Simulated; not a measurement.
Species: the cerium ion Ce52+. Configuration: [He] 2s2 2p2.

Calculated with a radial shooting solver on a logarithmic mesh with Libxc functionals: scalar-relativistic Kohn-Sham, SCAN, spin-polarised, spherical densities, finite nucleus; open shells are filled with parallel spins first (spin-orbit coupling, left out, can overturn this in heavy ions); meta-GGA in the generalised Kohn-Sham scheme; Fermi nuclear charge, rms radius 4.8771 fm.

Energy parts (eV):
| part | energy |
|---|---|
| total | -138449.53 |
| kinetic | 150602.03 |
| electron-nucleus | -294320.15 |
| Hartree | 7091.93 |
| exchange-correlation | -1823.34 |

Orbitals (lengths in bohr, moments of r in powers of bohr; r(90%) holds 90 % of the orbital's charge):
orbital  occ.  eigenvalue (eV)  r(90%)      <r^4>
1s up       1        -45234.84  0.0442  1.748e-06
1s down     1        -45191.90  0.0441  1.739e-06
2s up       1        -10695.64   0.155  0.0002374
2s down     1        -10628.00   0.155  0.0002405
2p up       2        -10134.71   0.141  0.0001639

The highest occupied level is 2p up at -10134.7 eV. Summed over all electrons, <r^2> = 0.04405 bohr^2, which gives a Langevin (diamagnetic) susceptibility term of -0.0349 x 10^-6 cm^3/mol. Spin moment in Bohr magnetons: 2. The density falls to 0.001 e/bohr^3 at r = 0.38 bohr.

Empty levels of this run are not shown, since the potential may be unsettled where no density lies.

The run behind this took 0.13 s on one thread (processor not recorded).
